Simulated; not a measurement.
```yaml
crystal:
  periodic: [false, false, false]
  atoms:
    - {symbol: C, position_ang: [-0.008465, 1.530055, 0.027899]}
    - {symbol: N, position_ang: [-0.445522, 0.361181, 0.679849]}
    - {symbol: Si, position_ang: [0.212106, -1.157615, 0.088652]}
    - {symbol: Br, position_ang: [-1.525631, -2.420917, -0.377509]}
    - {symbol: H, position_ang: [0.523381, 1.588435, -0.734605]}
    - {symbol: H, position_ang: [-0.788533, 2.541181, 0.460970]}
    - {symbol: H, position_ang: [1.167135, -1.024719, -1.177708]}
    - {symbol: H, position_ang: [0.975959, -1.805825, 1.331278]}
basis:
  gaussian: {orbitals: def2-SVPD}
hamiltonian: {xc: {name: HF}}
correlation: {method: mp2}
```

```sh
$ dft run in.yaml --threads 4 --pin off --events-out ev --progress --plain --max-ram 10444MiB
```

It prints (some lines left out):

```
Functional definition: HF
1338 factors; integrals over basis functions are off by at most 1.0e-3 eV
mean field evaluation 1: about -80420.0136 eV, gradient 2.7e1 eV
mean field evaluation 2: about -80420.1373 eV, gradient 2.8e1 eV
mean field evaluation 4: about -80422.3373 eV, gradient 4.1e0 eV
mean field evaluation 8: about -80422.4043 eV, gradient 3.4e-1 eV
mean field evaluation 16: about -80422.4057 eV, gradient 1.8e-6 eV
mean field -80422.40568988 eV, -2955.4688968388 hartree, gradient 1.8e-6 eV, S^2 0.000000; 0 other end points of the search recorded, 0 dependent functions left out; unrestricted orbitals would lower it
16 core orbitals not correlated: weight in the atoms' cores, before any rotation towards them, 1.000 or more for the frozen orbitals, at most 0.000 for the correlated occupied ones
reference -80422.40568988 eV, -2955.4688968388 hartree; 17, 17 occupied and 104, 104 virtual orbitals, 1338 factors
second order -18.00535046 eV of doubles, -0.00000000 eV of singles
Total energy: -80440.41104034 eV, -2956.1305812636 hartree
```

Run time 1.2 s (4 threads of an Arm Neoverse V2 on a shared host); peak host memory 0.4 GiB.
